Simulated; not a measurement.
`FC(F)C(F)COC(F)(F)F` → `FC(F)COC(F)(F)C(F)F`  (isomerisation)

Program: an electronic-structure code. Geometries: PBE0-D4/def2-TZVP. ΔE: electronic, gas phase. CCSD(T)/CBS adds triple-zeta CCSD(T) − MP2 to the extrapolated MP2 energy (def2 sets, frozen cores). DFT in def2-TZVPP. One conformer a species, not always the lowest.

`FC(F)C(F)COC(F)(F)F`:

Cartesian coordinates in Å:
```
F -1.186 -2.420 0.396
C -1.563 -1.318 1.083
F -0.932 -1.341 2.281
C -1.163 -0.057 0.337
F -1.998 0.069 -0.749
C 0.273 -0.094 -0.108
O 0.619 1.232 -0.498
C 1.833 1.379 -1.043
F 1.977 0.675 -2.173
F 2.008 2.658 -1.321
F 2.814 0.985 -0.218
H -2.644 -1.365 1.245
H -1.331 0.800 0.997
H 0.908 -0.421 0.720
H 0.383 -0.781 -0.949
```

`FC(F)COC(F)(F)C(F)F`:

```xyz
15

F    -2.591    0.043    1.223
C    -2.365   -0.043   -0.106
F    -3.326   -0.833   -0.641
C    -1.028   -0.684   -0.372
O    -0.042    0.237    0.075
C     1.236   -0.175   -0.006
F     1.457   -1.264    0.767
F     1.573   -0.531   -1.262
C     2.139    0.962    0.488
F     1.996    2.025   -0.322
F     3.418    0.556    0.443
H    -2.451    0.961   -0.534
H    -0.966   -1.626    0.179
H    -0.925   -0.870   -1.443
H     1.876    1.243    1.512
```

```csv
level,ΔE (kcal/mol)
revPBE-D4,5.7
r2SCAN0-D4,7.2
```

Task: What does CCSD(T)/CBS give? (Estimate.)

Result: the program gave: +6.3 kcal/mol. The listed levels differ from it by -0.6, 0.9 kcal/mol.

Largest T1 diagnostic among the species: 0.012.

From PBE to PBE0 (25 % exact exchange), in def2-TZVPP and without D4, ΔE moves by +0.9 kcal/mol. At CCSD(T), def2-SVP lies +1.7 kcal/mol from the extrapolated value and def2-TZVPP +0.4 kcal/mol. Leaving LDA and LC-ωPBE aside and taking each functional with its dispersion term where it has one, the values, not all of them listed here, spread over 2.6 kcal/mol, from BLYP-D4 to PBE-QIDH. LDA lies +1.1 kcal/mol from PBE without D4.

CCSD(T)/CBS has its own doubt, a few kJ/mol and more with outer-core shells, so smaller differences from it don't rank the levels.

Wall-clock times of runs on species here (15 atoms): PBE0-D4/def2-TZVPP single point (2 runs), 3.2 to 4.4 s each; BLYP-D4/def2-TZVPP single point (2 runs), 3.3 to 6.5 s each; PBE-D4/def2-TZVPP single point (2 runs), 4.3 to 6 s each; revPBE-D4/def2-TZVPP single point (2 runs), 5.5 to 7 s each; PBE0-D4/def2-TZVP relaxation (2 runs), 14 to 40 s each; PBE0-D4/def2-TZVP vibrational analysis (2 runs), 1.9 to 2.7 min each. They ran on one NVIDIA H100 GPU, with 4 threads of AMD EPYC 7R13. The hosts and some GPUs were shared, and the program was a development build.
